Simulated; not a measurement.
The numbers below are computed, except where a source is named.
Isoelectronic series with 51 electrons, all held in the configuration [Kr] 4d10 5s2 5p3, which need not be the ground one along the series. Code: a radial shooting solver on a logarithmic mesh with Libxc functionals. Model: Dirac Kohn-Sham, BLYP, spin-unpolarised, spherical densities, finite nucleus; open shells fill j = l - 1/2 first; Fermi nuclear charge, rms radius of each element as measured or else 0.836 A^(1/3) + 0.57 fm. Total energies (hartree) and mean radii <r> (bohr):

ion    E (hartree)   5p3/2   5p1/2   5s1/2   4d5/2
Sb     -6483.98045   3.000   2.848   2.227   1.037
Ba5+    -8133.9483   1.752   1.694   1.548  0.7994
Pm10+  -10000.0478   1.337   1.291   1.221  0.6585
Dy15+  -12089.2667   1.098   1.058   1.017  0.5627
Lu20+  -14410.6932  0.9375  0.8988  0.8736  0.4924
Os25+  -16975.4486  0.8200  0.7820  0.7657  0.4382
Tl30+  -19796.9296  0.7296  0.6915  0.6808  0.3951
Rn35+  -22891.1750  0.6575  0.6187  0.6118  0.3598
Pa40+  -26279.1146  0.5985  0.5585  0.5543  0.3303
Cm45+  -29984.8633  0.5491  0.5076  0.5053  0.3053
Md50+  -34040.4070  0.5071  0.4638  0.4629  0.2838
Sg55+  -38485.7746  0.4708  0.4253  0.4257  0.2651
Rg60+  -43372.8061  0.4393  0.3911  0.3925  0.2487
Lv65+  -48771.1027  0.4115  0.3602  0.3626  0.2342

Time and hardware: 14 timed runs behind this needed 0.16 to 0.2 s of wall time each (median 0.17 s), on one thread (processor not recorded).
